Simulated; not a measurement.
The gradient vanishes at this geometry of SiH6 (point group Cs).

```xyz
7

Si    -0.3964     0.0000     0.1052
H     -0.0653     0.0000     1.5364
H      1.1297     0.0000    -0.4317
H      0.9257     1.0195    -0.3173
H     -1.2597     1.1512    -0.2877
H     -1.2597    -1.1512    -0.2877
H      0.9257    -1.0195    -0.3173
```
Charge 0, spin multiplicity 1.

Problem. Minimum or saddle, according to frozen-core MP2/def2-TZVP, restricted?

Solution. First-order saddle, 1977i cm⁻¹. Vibrational wavenumbers (cm⁻¹): 1977i, 240, 843, 909, 945, 1110, 1114, 1330, 1377, 1580, 2020, 2113, 2173, 2222, 2347. The lowest imaginary mode moves mainly H3. Stepping along it and relaxing lowers the energy by 3.29 eV: it ends as separated H4Si + H2 (closest contact H3···H4 3.3 Å), and the point group is then C1 (a loosely bound pair on a very flat surface, with a residual mode at 48i cm⁻¹, mainly rotation of the H2, that was not followed further).
